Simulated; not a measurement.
Ideal-gas functions of CH$_{5}$NOSi, SMILES `N=C(O)[SiH3]` at 400 K and 1 bar, from a frequency run at PBE0-D4/def2-TZVP.

Molar mass 75.14 g/mol, point group Cs (symmetry number 1), electronic degeneracy 1, moments of inertia 48.98, 115.906, 158.951 u Å². Harmonic wavenumbers (cm⁻¹, unscaled): 90, 233, 368, 429, 605, 645, 695, 720, 867, 912, 936, 940, 1092, 1232, 1390, 1704, 2237, 2249, 2251, 3546, 3726.

Use S(trans) = R[1.5 ln M + 2.5 ln T − 1.1517]; rotational temperatures θ = 24.2544 K / I; S(rot) = R[ln(√π/σ · √(T³/θAθBθC)) + 1.5]; for each mode x = 1.438777 ν̃/T, S = R[x/(eˣ − 1) − ln(1 − e⁻ˣ)] and H = RT x/(eˣ − 1); 1 cm⁻¹ = 0.0119627 kJ/mol; R = 8.31446 J/(mol·K).

By hand: the entropy, in J/(mol·K).

Translation 168.8. Rotation: θ = 0.4952, 0.2093, 0.1526 K, giving 109.2. Vibration, mode by mode: 17.73, 10.02, 6.56, 5.49, 3.32, 2.96, 2.57, 2.40, 1.58, 1.38, 1.29, 1.28, 0.82, 0.54, 0.34, 0.13, 0.02, 0.02, 0.02, 0.00, 0.00, in all 58.5. Electronic 0.0. Sum 336.5 J/(mol·K).

By hand: H − E and G − E in kJ/mol, counted from the electronic energy.

Zero-point energy ½ × 26867 × 0.0119627 = 160.7; thermal vibration 13.5; translation, rotation and pV give 4 RT = 13.3. H − E = 187.5 kJ/mol, and G − E = 187.5 − 400 × 336.5/1000 = 52.9 kJ/mol.

Vibration gives 17 % of the entropy, 17.7 J/(mol·K) of it from the mode under 150 cm⁻¹: soft modes count most, and the harmonic formula is weakest for them. The sum counts one conformer and one mirror image; others add a mixing term.

Wall-clock times of runs on this molecule (9 atoms): PBE0-D4/def2-TZVP relaxation, 15 s; PBE0-D4/def2-TZVP vibrational analysis, 68 s. They ran on 2 threads of Intel Xeon 6975P-C. The hosts were shared with other jobs. The program was a development build.
